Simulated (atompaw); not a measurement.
**What the settings do to the PAW (atompaw) potential of Mo (Z = 42)**

Base potential:

atompaw 4.2.0.5 input, output lines left out:

```
Mo 42
LDA-PW scalarrelativistic loggrid 1500 logderivrange -2 5 176
5 5 4 0 0 0
5 0 1
5 1 0
4 2 5
0 0 0
c
c
c
c
v
c
c
c
v
c
v
2
3.00 3.00 2.90 2.30
y
2.15
n
y
3.95
n
y
1.45
n
custom rrkj gramschmidtortho sinc
3 0 troulliermartins
1.15
1.15
3.00
3.00
3.00
3.00
```

All-electron outer shells of the reference configuration (LDA (PW92), scalar-relativistic, ld1.x):

```csv
shell,level (eV),outermost node (bohr),outermost maximum (bohr)
4s,-64.42,0.51,0.99
4p,-38.59,0.52,1.06
5s,-4.32,1.34,2.93
4d,-3.93,0.53,1.38
5p,-1.16,1.54,4.05
```

Cutoffs, loose and tight: the cutoffs (Ry, on a coarse ladder) from which the occupation-weighted sum of valence levels, in a spherical-Bessel basis at the reference potential, stays within 10 and 1 mRy of its value at 400 Ry. They see the waves, projectors and local potential, not the compensation charge or the core. A dash means not determined.

A true bound ghost makes a file unfit for plane-wave use even where its test errors are small: the radial tests pick states by their node count and pass the ghost by.

For the base: The 5s radius (1.15 bohr) lies inside the outermost node of the all-electron wave (1.34 bohr), which a nodeless pseudo-wave cannot match soundly.

| change | outcome | cutoff, loose | cutoff, tight | bound ghosts |
| --- | --- | --- | --- | --- |
| base | generated | 12 Ry | 35 Ry | s |
| wave 5s channel at 2.15 Ry: rc 1.15 bohr becomes 5s channel at 2.15 Ry: rc 2.00 bohr | failed: atompaw: The overlap operator has at least one negative eigenvalue! | – | – | – |
| all radii scaled by about 0.79 (s 0.90, p 2.36, d 2.36 bohr); local potential troulliermartins scheme with l = 3 at 0 Ry, radius 2.28 bohr; augmentation sinc compensation charge, radius 2.36 bohr; PAW radius 2.36 bohr; waves and projectors: custom rrkj gramschmidtortho; core correction smooth core density matched at 1.80 bohr | failed: atompaw: The overlap operator has at least one negative eigenvalue! | – | – | – |
| local potential troulliermartins scheme with l = 3 at 0 Ry, radius 2.50 bohr | generated | 12 Ry | 35 Ry | s |
| augmentation sinc compensation charge, radius 2.02 bohr; PAW radius 3.00 bohr; waves and projectors: custom rrkj gramschmidtortho | generated | 12 Ry | 35 Ry | s |
| augmentation sinc compensation charge, radius 3.00 bohr; PAW radius 3.00 bohr; waves and projectors: modrrkj vanderbiltortho | failed: atompaw: The overlap operator has at least one negative eigenvalue! | – | – | – |
| core correction smooth core density matched at 1.74 bohr | generated | 12 Ry | 35 Ry | s |
| wave 4d channel at 1.45 Ry: rc 3.00 bohr becomes 4d channel at 0.79 Ry: rc 3.00 bohr | failed: atompaw: The overlap operator has at least one negative eigenvalue! | – | – | – |
| local potential troulliermartins scheme with l = 3 at 0 Ry, radius 2.10 bohr | generated | 12 Ry | 35 Ry | s |

What comes out with this change to the base: wave 5s (bound): rc 1.15 bohr becomes 5s (bound): rc 2.00 bohr?

outcome: generated; cutoff, loose: 21 Ry; cutoff, tight: 25 Ry; bound ghosts: s.

Timing: 10 timed runs behind this (4 unconverged or failed) lasted 4.4 to 4.8 s of wall time each (median 4.6 s), on one thread (processor not recorded).
